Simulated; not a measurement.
Reaction: Si2H4Cl (SMILES [SiH3][SiH]Cl, doublet) → Si2H4Cl (SMILES [SiH2][SiH2]Cl, doublet)
Each species at its own B3LYP-D3(BJ)/def2-TZVP minimum.

Total energies in hartree. Open shells are spin-unrestricted; no spin-orbit coupling. Cores are frozen in correlated methods. No relativity.

```tsv
species	HF/cc-pV(T+d)Z	CCSD(T)/cc-pV(T+d)Z	HF/cc-pV(Q+d)Z	CCSD(T)/cc-pV(Q+d)Z	CCSD(T)/cc-pV(D+d)Z	CCSDT(Q)/cc-pV(D+d)Z
1: Si2H4Cl (SMILES Cl[SiH][SiH3], doublet)	-1039.75625	-1040.24506	-1039.76657	-1040.29103	-1040.09775	-1040.09985
2: Si2H4Cl (SMILES Cl[SiH2][SiH2], doublet)	-1039.75658	-1040.24467	-1039.76686	-1040.29075	-1040.09734	-1040.09935
```

Q: Work out the isomerisation energy (electronic) in kcal/mol: take Hartree-Fock from cc-pV(Q+d)Z, extrapolate the CCSD(T) correlation energy as X^-3 (X = 3, 4), and add CCSDT(Q) - CCSD(T) in cc-pV(D+d)Z. 1 hartree = 627.51 kcal/mol.

A: 
Species 1: correlation (64·(-0.52446) - 27·(-0.48881))/37 = -0.55047; step -0.00210; E1 = -1039.76657 + (-0.55047) + (-0.00210) = -1040.31914
Species 2: correlation (64·(-0.52389) - 27·(-0.48809))/37 = -0.55001; step -0.00201; E2 = -1039.76686 + (-0.55001) + (-0.00201) = -1040.31888
-1·E1 +1·E2 = 0.00026 hartree = 0.2 kcal/mol.
